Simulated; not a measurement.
Results of a calculation; reference values are marked as such.
Mc I, 115 electrons, occupied as [Rn] 5f14 6d10 7s2 7p3 (a chosen configuration; the ground configuration is not known).

Code: a radial shooting solver on a logarithmic mesh with Libxc functionals. Model: scalar-relativistic Kohn-Sham, PBEsol, spin-polarised, spherical densities, point nucleus; open shells are filled with parallel spins first (spin-orbit coupling, left out, can overturn this in heavy ions).

Energy parts (Ry):
total: -101292.5352
kinetic: 141417.4528
electron-nucleus: -276822.8382
Hartree: 35534.6939
exchange-correlation: -1421.8437

Orbitals (lengths in bohr, moments of r in powers of bohr):
[
 {"orbital": "1s up", "occ.": "1", "eigenvalue (Ry)": "-15370.87", "<1/r>": "209.4"},
 {"orbital": "1s down", "occ.": "1", "eigenvalue (Ry)": "-15370.87", "<1/r>": "209.4"},
 {"orbital": "2s up", "occ.": "1", "eigenvalue (Ry)": "-3175.818", "<1/r>": "49.08"},
 {"orbital": "2s down", "occ.": "1", "eigenvalue (Ry)": "-3175.818", "<1/r>": "49.08"},
 {"orbital": "2p up", "occ.": "3", "eigenvalue (Ry)": "-2308.055", "<1/r>": "32.55"},
 {"orbital": "2p down", "occ.": "3", "eigenvalue (Ry)": "-2308.054", "<1/r>": "32.55"},
 {"orbital": "3s up", "occ.": "1", "eigenvalue (Ry)": "-856.2778", "<1/r>": "17.16"},
 {"orbital": "3s down", "occ.": "1", "eigenvalue (Ry)": "-856.2769", "<1/r>": "17.16"},
 {"orbital": "3p up", "occ.": "3", "eigenvalue (Ry)": "-626.3911", "<1/r>": "12.76"},
 {"orbital": "3p down", "occ.": "3", "eigenvalue (Ry)": "-626.3902", "<1/r>": "12.76"},
 {"orbital": "3d up", "occ.": "5", "eigenvalue (Ry)": "-500.3711", "<1/r>": "11.41"},
 {"orbital": "3d down", "occ.": "5", "eigenvalue (Ry)": "-500.3703", "<1/r>": "11.41"},
 {"orbital": "4s up", "occ.": "1", "eigenvalue (Ry)": "-248.2716", "<1/r>": "7.432"},
 {"orbital": "4s down", "occ.": "1", "eigenvalue (Ry)": "-248.2704", "<1/r>": "7.432"},
 {"orbital": "4p up", "occ.": "3", "eigenvalue (Ry)": "-174.2779", "<1/r>": "5.819"},
 {"orbital": "4p down", "occ.": "3", "eigenvalue (Ry)": "-174.2767", "<1/r>": "5.819"},
 {"orbital": "4d up", "occ.": "5", "eigenvalue (Ry)": "-126.4105", "<1/r>": "5.187"},
 {"orbital": "4d down", "occ.": "5", "eigenvalue (Ry)": "-126.4092", "<1/r>": "5.187"},
 {"orbital": "4f up", "occ.": "7", "eigenvalue (Ry)": "-82.97841", "<1/r>": "4.817"},
 {"orbital": "4f down", "occ.": "7", "eigenvalue (Ry)": "-82.97725", "<1/r>": "4.817"},
 {"orbital": "5s up", "occ.": "1", "eigenvalue (Ry)": "-66.54391", "<1/r>": "3.519"},
 {"orbital": "5s down", "occ.": "1", "eigenvalue (Ry)": "-66.54177", "<1/r>": "3.519"},
 {"orbital": "5p up", "occ.": "3", "eigenvalue (Ry)": "-41.80482", "<1/r>": "2.797"},
 {"orbital": "5p down", "occ.": "3", "eigenvalue (Ry)": "-41.80279", "<1/r>": "2.797"},
 {"orbital": "5d up", "occ.": "5", "eigenvalue (Ry)": "-24.18010", "<1/r>": "2.393"},
 {"orbital": "5d down", "occ.": "5", "eigenvalue (Ry)": "-24.17749", "<1/r>": "2.393"},
 {"orbital": "5f up", "occ.": "7", "eigenvalue (Ry)": "-8.18877", "<1/r>": "1.972"},
 {"orbital": "5f down", "occ.": "7", "eigenvalue (Ry)": "-8.18523", "<1/r>": "1.972"},
 {"orbital": "6s up", "occ.": "1", "eigenvalue (Ry)": "-13.17638", "<1/r>": "1.624"},
 {"orbital": "6s down", "occ.": "1", "eigenvalue (Ry)": "-13.17078", "<1/r>": "1.624"},
 {"orbital": "6p up", "occ.": "3", "eigenvalue (Ry)": "-6.28772", "<1/r>": "1.229"},
 {"orbital": "6p down", "occ.": "3", "eigenvalue (Ry)": "-6.28290", "<1/r>": "1.230"},
 {"orbital": "6d up", "occ.": "5", "eigenvalue (Ry)": "-1.58582", "<1/r>": "0.8764"},
 {"orbital": "6d down", "occ.": "5", "eigenvalue (Ry)": "-1.56092", "<1/r>": "0.8853"},
 {"orbital": "7s up", "occ.": "1", "eigenvalue (Ry)": "-1.41165", "<1/r>": "0.6271"},
 {"orbital": "7s down", "occ.": "1", "eigenvalue (Ry)": "-1.33309", "<1/r>": "0.6404"},
 {"orbital": "7p up", "occ.": "3", "eigenvalue (Ry)": "-0.35318", "<1/r>": "0.3868"},
 {"orbital": "7p down", "occ.": "0", "eigenvalue (Ry)": "-0.22187", "<1/r>": "0.3876"}
]

The highest occupied level is 7p up at -4.805 eV. Spin moment in Bohr magnetons: 3.

Time and hardware: the calculation behind this took 0.69 s on one thread (processor not recorded).
